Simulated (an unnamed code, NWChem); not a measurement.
## Heat of formation of CH3F3Si (methyltrifluorosilane) from total energies

CH3F3Si has 8 atoms, charge 0, and is taken as a singlet. As SMILES, `C[Si](F)(F)F`. The shape is that of a PBE0-D4/def2-TZVP optimisation.

Total energies at BLYP/6-31G* (spherical functions) (NWChem 7.3.0); the atoms run unrestricted:

| species | state | energy (Eh) |
| --- | --- | --- |
| CH3F3Si | singlet | -629.050386 |
| C | triplet | -37.829991 |
| Si | triplet | -289.353273 |
| F | doublet | -99.701267 |
| H | doublet | -0.495446 |

Harmonic wavenumbers at PBE0-D4/def2-TZVP, in cm⁻¹: 137, 216, 216, 324, 324, 382, 700, 790, 790, 906, 987, 987, 1300, 1446, 1446, 3065, 3153, 3153.

Measured heats of formation of the gaseous atoms at 298.15 K, in kJ/mol: C 716.9, Si 450.0, F 79.4, H 218.0. Spin-orbit lowering of the atoms at 298 K (mean of the ground term's levels less their thermal mean, from spectra), in kJ/mol: C 0.02, Si 0.44, F 1.29. Take 1 Eh = 2625.50 kJ/mol, 1 cm⁻¹ = 0.0119627 kJ/mol, RT = 2.479 kJ/mol.

Task: Work out the heat of formation of the gas at 298 K.

Result: 
1. Electronic atomisation energy: (-37.829991) + (-289.353273) + 3 × (-99.701267) + 3 × (-0.495446) − (-629.050386) = 1.276983 Eh = 3352.7 kJ/mol.
2. Zero-point energy: half the sum of the wavenumbers, 10161 cm⁻¹ = 121.6 kJ/mol.
3. Thermal vibrational enthalpy, Σ hcν̃/(exp(hcν̃/kT) − 1): 8.6 kJ/mol. Translation, rotation and pV of a non-linear molecule: 4 RT = 9.9 kJ/mol.
4. The 8 free atoms carry 5/2 RT each: 49.6 kJ/mol.
5. Spin-orbit coupling lowers the free atoms by 0.02 + 0.44 + 3 × 1.29 = 4.3 kJ/mol.
6. Atomisation enthalpy at 298 K: 3352.7 − 4.3 − 121.6 − 8.6 − 9.9 + 49.6 = 3257.9 kJ/mol.
7. Sum of the atoms' heats of formation: 2059.1 kJ/mol. Heat of formation: 2059.1 − 3257.9 = -1198.8 kJ/mol.

No measured value is set beside it here. Anharmonicity and any spin-orbit splitting of the molecule are left out.

Wall time: PBE0-D4/def2-TZVP vibrational analysis in the unnamed code (8 atoms), 71 s on 2 threads (processor not recorded). Time covers all that its run computed. Some hosts were shared with other jobs. One program was a development build of the unnamed code.
